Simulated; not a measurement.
Computed with CAM-B3LYP/cc-pVTZ // B3LYP-D3(BJ)/def2-TZVP.

Input:
```yaml
crystal:
  periodic: [false, false, false]
  atoms:
    - { symbol: O, position_ang: [1.453284, -0.547284, 0.060125] }
    - { symbol: Si, position_ang: [0.032373, -0.012192, 0.001332] }
    - { symbol: H, position_ang: [-1.174581, -0.86867, -0.048075] }
    - { symbol: H, position_ang: [-0.311076, 1.428147, -0.013382] }
basis:
  gaussian: { orbitals: cc-pVTZ }
hamiltonian:
  xc: cam_b3lyp
```

Output:

```
Functional definition: CAM-B3LYP
571 factors; their error is unknown
132 factors; integrals over basis functions are off by at most 3.7e-5 eV
mean field evaluation 1: about -9950.1124 eV, gradient 6.4e1 eV
mean field evaluation 2: about -9914.0069 eV, gradient 1.4e2 eV
mean field evaluation 4: about -9957.2507 eV, gradient 1.6e0 eV
mean field evaluation 8: about -9957.2539 eV, gradient 3.6e-2 eV
mean field -9957.27080848 eV, -365.9229529312 hartree, gradient 7.4e-5 eV, S^2 0.000000; 0 other end points of the search recorded, 0 dependent functions left out
reference -9957.27090122 eV, -365.9229563393 hartree; 12, 12 occupied and 80, 80 virtual orbitals, 571 factors
Total energy: -9957.27090122 eV, -365.9229563393 hartree
```
